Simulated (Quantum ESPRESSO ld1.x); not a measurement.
Values are calculated unless marked as measured or tabulated.
Question: These are the eigenvalues of the occupied orbitals of an atom or ion with whole-number occupations (eV). Code: ld1.x of Quantum ESPRESSO 7.5. Model: scalar-relativistic Kohn-Sham, Slater X-alpha with alpha = 1, spin-unpolarised, spherical densities, point nucleus.

| orbital | eigenvalue |
|---|---|
| 1s | -104681 |
| 2s | -19338.7 |
| 2p | -16315.9 |
| 3s | -4842.66 |
| 3p | -3992.18 |
| 3d | -3206.16 |
| 4s | -1221.57 |
| 4p | -942.161 |
| 4d | -644.300 |
| 4f | -321.630 |
| 5s | -280.745 |
| 5p | -196.220 |
| 5d | -103.470 |
| 6s | -63.9794 |
| 6p | -43.3621 |

Which element is it, and in what charge state? The configuration may be excited.

Answer: Z = 88, radium, charge +3: Ra3+ in [Hg] 6p5. The list shows which subshells hold electrons but not how many an open one holds; the 1s level, -3847 hartree, gives Z - s = 87.7 by -(Z - s)^2/2, which with screening and relativity narrows Z to a few neighbours, and the depths of the outer levels then fix element, charge and occupations together.

The calculation behind this took 0.81 s on one thread (processor not recorded).
